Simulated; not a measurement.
The numbers below are computed, except where a source is named.
The holmium ion Ho2+, configuration [Xe] 4f10 5f1 (not the ground configuration).

Level of theory: Dirac Kohn-Sham, Wu-Cohen GGA, spin-unpolarised, spherical densities, point nucleus; open shells fill j = l - 1/2 first (a radial shooting solver on a logarithmic mesh with Libxc functionals).

Energy parts (hartree):
| part | energy |
|---|---|
| total | -12626.1902 |
| kinetic | 13895.4459 |
| electron-nucleus | -31128.0970 |
| Hartree | 4876.3315 |
| exchange-correlation | -269.8706 |

Orbitals (lengths in bohr, moments of r in powers of bohr; r(max) is where P^2 peaks):
| orbital | occ. | eigenvalue (hartree) | <1/r> | r(max) |
|---|---|---|---|---|
| 1s1/2 | 2 | -2038.058 | 76.07 | 0.01311 |
| 2s1/2 | 2 | -341.5388 | 18.26 | 0.07479 |
| 2p1/2 | 2 | -325.1346 | 18.23 | 0.05624 |
| 2p3/2 | 4 | -293.6393 | 15.88 | 0.06236 |
| 3s1/2 | 2 | -77.07338 | 6.674 | 0.2115 |
| 3p1/2 | 2 | -69.89423 | 6.590 | 0.1990 |
| 3p3/2 | 4 | -63.31766 | 5.992 | 0.2118 |
| 3d3/2 | 4 | -50.99942 | 5.875 | 0.1675 |
| 3d5/2 | 6 | -49.56278 | 5.729 | 0.1711 |
| 4s1/2 | 2 | -16.03514 | 2.794 | 0.4840 |
| 4p1/2 | 2 | -13.18393 | 2.686 | 0.4867 |
| 4p3/2 | 4 | -11.70334 | 2.480 | 0.5139 |
| 4d3/2 | 4 | -7.00638 | 2.261 | 0.5176 |
| 4d5/2 | 6 | -6.73706 | 2.210 | 0.5264 |
| 4f5/2 | 6 | -1.11222 | 1.675 | 0.5170 |
| 4f7/2 | 4 | -1.07375 | 1.652 | 0.5220 |
| 5s1/2 | 2 | -2.74706 | 1.066 | 1.125 |
| 5p1/2 | 2 | -1.95301 | 0.9472 | 1.221 |
| 5p3/2 | 4 | -1.75021 | 0.8777 | 1.301 |
| 5f5/2 | 1 | -0.22820 | 0.2035 | 5.325 |
| 5f7/2 | 0 | -0.22789 | 0.2033 | 5.337 |

The highest occupied level is 5f5/2 at -6.210 eV. The density falls to 0.001 e/bohr^3 at r = 3.61 bohr.

Run time: the run behind this needed 0.19 s of wall time on one thread (processor not recorded).
